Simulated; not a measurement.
C3H7OSb, SMILES `C[CH]1C[O][SbH]1`. The species carries charge 0 and has multiplicity 1. Sb takes the def2 core potential. The structure was optimised at the PBE0-D4/def2-TZVP level.

```xyz
12

C     1.182   -0.737   -0.701
C     0.119   -0.369    0.311
C    -1.126    0.305   -0.289
O    -0.909    1.708   -0.149
Sb    0.456    1.547    1.298
H     2.108   -1.067   -0.222
H     0.835   -1.553   -1.344
H     1.426    0.107   -1.352
H    -0.111   -1.199    0.978
H    -2.028    0.005    0.263
H    -1.278    0.061   -1.349
H    -0.675    1.192    2.557
```

What is the dipole moment at ωB97M-V/def2-TZVPP? (Best estimate.)

Computed: 2.29 D, with components (1.41, -1.57, 0.90) D in this frame, pointing from negative to positive charge.

And with PBE, r2SCAN, B3LYP? (Best estimate.)

The calculation gave: PBE 2.11 D, r2SCAN 2.19 D, B3LYP 2.27 D.

Give the Mulliken charges with ωB97M-V, r2SCAN, B3LYP in def2-TZVPP. (An estimate is asked.)

The program gave:
```csv
atom,ωB97M-V,r2SCAN,B3LYP
C1,-0.32,-0.16,-0.27
C2,-0.30,-0.18,-0.24
C3,0.02,0.16,0.05
O4,-0.51,-0.53,-0.53
Sb5,0.60,0.64,0.67
H6,0.11,0.05,0.08
H7,0.11,0.04,0.08
H8,0.11,0.05,0.09
H9,0.11,0.05,0.08
H10,0.10,0.03,0.07
H11,0.07,0.01,0.05
H12,-0.10,-0.15,-0.15
```

B3LYP here is the variant with VWN-RPA as its local correlation; programs differ in this.

Wall times of runs on this molecule (12 atoms): PBE0-D4/def2-TZVPP single point, 2.1 s; wB97M-V/def2-TZVPP single point, 7.5 s; PBE0-D4/def2-TZVP relaxation, 31 s. They ran on 4 threads of Intel Xeon 6975P-C. The hosts were shared, so the times are rough. The program was a development build.
